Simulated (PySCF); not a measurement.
The multiplicity was assumed; other spin states weren't computed. def2 core potentials replace the inner electrons of Ru.

Delta-SCF ions had no search for a lower state. Excitations are Tamm–Dancoff values on a coarser integration grid. The basis has no diffuse functions, so Rydberg states are missing or too high.

**C14H8O4Ru2 with the pieces (SMILES) [C-]#[O+], c1cc[c-](-[c-]2cccc2)c1 (charge 0, multiplicity 1)**

Calculation: TPSSh-D3(BJ)/def2-SVP // PBE-D3(BJ)/def2-SVP run with PySCF 2.14.0.

```yaml
HOMO: -5.71 eV
dipole_moment: 6.31 D
LUMO: -1.78 eV
HOMO–LUMO gap: 3.93 eV
S1 excitation (TDA): 3.30 eV
S1 oscillator strength: 0.003
T1 excitation (TDA): 2.92 eV
S1–T1 gap (TDA): 0.38 eV
vertical ionisation energy (Delta-SCF): 7.46 eV
total_energy: -1028.6574 Ha
cost: roughly 2.3 core-hours
```

```xyz
28

C      0.7073     0.0240    -1.5127
C      1.5744    -1.1137    -1.3004
H      1.2820    -2.1669    -1.3711
C      2.8820    -0.6244    -0.9689
H      3.7663    -1.2409    -0.7704
C      2.8382     0.8080    -0.9742
H      3.6832     1.4790    -0.7816
C      1.5028     1.2135    -1.3094
H      1.1467     2.2463    -1.3888
Ru     1.4191     0.0536     0.6434
C      1.5214     1.3784     1.9371
O      1.6369     2.2412     2.7143
C      1.6195    -1.2388     1.9583
O      1.7983    -2.0751     2.7523
C     -0.7484    -0.0210    -1.4929
C     -1.5381    -1.2110    -1.2703
H     -1.1843    -2.2436    -1.3616
C     -2.8638    -0.8062    -0.8980
H     -3.7032    -1.4776    -0.6838
C     -2.9074     0.6263    -0.8887
H     -3.7860     1.2423    -0.6649
C     -1.6093     1.1162    -1.2547
H     -1.3189     2.1695    -1.3313
Ru    -1.4010    -0.0550     0.6817
C     -1.5653     1.2349     2.0041
O     -1.7223     2.0700     2.8040
C     -1.4679    -1.3823     1.9752
O     -1.5619    -2.2466     2.7536
```
